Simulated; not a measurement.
Reaction (ligand exchange at the Si–O bond): `C[SiH](F)O[SiH2]O` + `C=C[SiH](O)O` → `C=C[SiH](O)O[SiH2]O` + `C[SiH](O)F`

Gas-phase electronic energies from the program, PBE0-D4/def2-TZVP geometries. CCSD(T)/CBS is the MP2 limit (def2-TZVPP, def2-QZVPP) plus CCSD(T) − MP2 in def2-TZVPP, frozen cores. One conformer a species, not always the lowest.

```json
{"species": "`C[SiH](F)O[SiH2]O`", "MP2/CBS(def2) energy (Eh)": "-870.72243"}
{"species": "`C=C[SiH](O)O`", "MP2/CBS(def2) energy (Eh)": "-519.16206"}
{"species": "`C=C[SiH](O)O[SiH2]O`", "MP2/CBS(def2) energy (Eh)": "-884.69345"}
{"species": "`C[SiH](O)F`", "MP2/CBS(def2) energy (Eh)": "-505.19013"}
```

Problem. Work out ΔE.

Solution. ΔE = (-884.69345) + (-505.19013) − (-870.72243) − (-519.16206) = 0.00091 Eh = +2.4 kJ/mol. CCSD(T)/CBS gives +2.3 kJ/mol.

Largest T1 diagnostic among the species: 0.012.

In def2-TZVPP, CCSD(T) changes the Hartree–Fock value by −3.6 kJ/mol (the triples alone add −0.6 kJ/mol) and MP2 changes it by −3.6 kJ/mol.

Wall-clock times of runs on species here: PBE0-D4/def2-TZVP vibrational analysis (2 runs), 1.8 to 2.1 min each. They ran on 2 to 4 threads of Arm Neoverse V2 (where recorded). Some shared hosts; development build.
